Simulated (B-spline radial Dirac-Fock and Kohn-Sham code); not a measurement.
Photoemission from Ac at 11700 eV, detector at θ = 60°, φ = 180°

System: atomic actinium, configuration [Rn] 6d1 7s2. The computed values come from a radial B-spline solver: Dirac-Hartree-Slater photoionisation with a Latter tail; cross sections with all multipoles, angular parameters from the dipole term and its interference with E2. Thresholds are tabulated edges, those marked * orbital energies of the model. For linearly polarised light dσ/dΩ = σ/(4π) [1 + β P₂(cos θ) + (δ + γ cos²θ) sin θ cos φ], with θ from the polarisation vector and φ the angle between the beam and the projection of the electron momentum on the plane normal to the polarisation. The dipole factor is 1 + βP₂ and the non-dipole term is the rest of the bracket. Open shells are filled statistically over j.

```
subshell  threshold (eV)   σ (kb)     β      γ       δ  dipole factor  non-dipole term  dσ/dΩ (kb/sr)
      3s          5002.0     3.86  1.86   0.01  -0.006          0.767           +0.004          0.237
   3p1/2          4656.0     5.33  1.59   0.18   0.001          0.801           -0.039          0.323
   3p3/2          3909.0     9.19  1.71   0.29   0.035          0.786           -0.094          0.506
   3d3/2          3370.0     5.47  1.31   1.31   0.168          0.836           -0.428          0.178
   3d5/2          3219.0     6.91  1.17   1.36   0.185          0.854           -0.454          0.220
      4s          1269.0     1.13  1.88  -0.17  -0.006          0.766           +0.043         0.0724
   4p1/2          1080.0     1.37  1.63   0.41  -0.002          0.796           -0.086         0.0774
   4p3/2           890.0     2.27  1.76   0.54   0.030          0.780           -0.144          0.115
   4d3/2           675.0     1.21  1.32   1.48   0.145          0.835           -0.446         0.0376
   4d5/2           639.0     1.53  1.14   1.48   0.172          0.858           -0.470         0.0471
   4f5/2           319.0    0.160  0.76   1.75   0.442          0.905           -0.762        0.00183
   4f7/2           319.0    0.192  0.72   1.72   0.462          0.910           -0.772        0.00211
      5s           272.0    0.284  1.88  -0.18  -0.006          0.765           +0.045         0.0183
   5p1/2           215.0    0.316  1.63   0.46  -0.003          0.796           -0.097         0.0176
   5p3/2           167.0    0.511  1.77   0.60   0.029          0.779           -0.154         0.0254
   5d3/2           80.00    0.219  1.32   1.51   0.140          0.835           -0.449        0.00672
   5d5/2           80.00    0.272  1.13   1.50   0.170          0.859           -0.472        0.00839
      6s          44.60*   0.0574  1.88  -0.19  -0.006          0.765           +0.046        0.00371
   6p1/2          28.75*   0.0543  1.63   0.47  -0.003          0.796           -0.099        0.00301
   6p3/2          21.37*   0.0821  1.77   0.61   0.028          0.779           -0.156        0.00407
   6d3/2           4.08*  0.00162  1.32   1.52   0.140          0.835           -0.449       4.97e-05
   6d5/2           3.62*  0.00186  1.13   1.50   0.170          0.859           -0.472       5.71e-05
      7s           5.18*  0.00624  1.88  -0.19  -0.006          0.765           +0.046       0.000403
```
